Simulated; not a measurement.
Job for Ga2(mu-H)2(Me)4 (C₄H₁₄Ga₂), SMILES [GaH]([CH3])[CH3].[CH3][GaH][CH3] (of the two monomers; the molecule is their bridged dimer), neutral, multiplicity 1, PBE0/def2-SVPD. Coordinates come from a B3LYP-D3(BJ)/def2-SVP optimisation. The isomer is the one that the SMILES or the coordinates give; other isomers of the formula were not compared.

Input:
```yaml
crystal:
  periodic: [false, false, false]
  atoms:
    - {symbol: Ga, position_ang: [-0.00000000, 0.00000000, 1.32041004]}
    - {symbol: Ga, position_ang: [0.00000000, -0.00000000, -1.32041004]}
    - {symbol: H, position_ang: [-1.18096260, 0.00000000, 0.00000000]}
    - {symbol: C, position_ang: [0.00000000, 1.79334563, 2.15690458]}
    - {symbol: H, position_ang: [0.89049627, 1.92228142, 2.79237324]}
    - {symbol: H, position_ang: [0.00000000, 2.58623218, 1.39424250]}
    - {symbol: H, position_ang: [-0.89049626, 1.92228142, 2.79237325]}
    - {symbol: C, position_ang: [0.00000000, -1.79334562, 2.15690460]}
    - {symbol: H, position_ang: [0.89049627, -1.92228140, 2.79237326]}
    - {symbol: H, position_ang: [-0.89049626, -1.92228140, 2.79237326]}
    - {symbol: H, position_ang: [0.00000000, -2.58623218, 1.39424251]}
    - {symbol: H, position_ang: [1.18096260, -0.00000000, -0.00000000]}
    - {symbol: C, position_ang: [-0.00000000, 1.79334562, -2.15690460]}
    - {symbol: H, position_ang: [0.89049626, 1.92228140, -2.79237326]}
    - {symbol: H, position_ang: [-0.89049627, 1.92228140, -2.79237326]}
    - {symbol: H, position_ang: [-0.00000000, 2.58623218, -1.39424251]}
    - {symbol: C, position_ang: [-0.00000000, -1.79334563, -2.15690458]}
    - {symbol: H, position_ang: [0.89049626, -1.92228142, -2.79237325]}
    - {symbol: H, position_ang: [-0.00000000, -2.58623218, -1.39424250]}
    - {symbol: H, position_ang: [-0.89049627, -1.92228142, -2.79237324]}
basis:
  gaussian:
    orbitals: def2-SVPD
hamiltonian:
  xc: {name: PBE0}
```

Output:

```
WARN dft: RAYON_NUM_THREADS=2 ignored (pool sized by the plan → 2); use --threads N
Functional definition: PBE0
integrals: 0.37 GiB planned
2472 factors; their error is unknown
mean field: 2.91 GiB planned
mean field evaluation 1: about -109080.6718 eV, gradient 8.7e1 eV
mean field evaluation 2: about -109073.3744 eV, gradient 1.0e2 eV
mean field evaluation 4: about -109097.3547 eV, gradient 3.5e0 eV
mean field evaluation 8: about -109097.3841 eV, gradient 1.7e-2 eV
mean field evaluation 16: about -109097.7617 eV, gradient 7.1e-5 eV
mean field -109097.76167117 eV, -4009.2687922967 hartree, gradient 2.3e-5 eV, S^2 0.000000; 0 other end points of the search recorded, 0 dependent functions left out
reference -109097.76172936 eV, -4009.2687944351 hartree; 50, 50 occupied and 218, 218 virtual orbitals, 2472 factors
Total energy: -109097.76172936 eV, -4009.2687944351 hartree
```

The run converged.
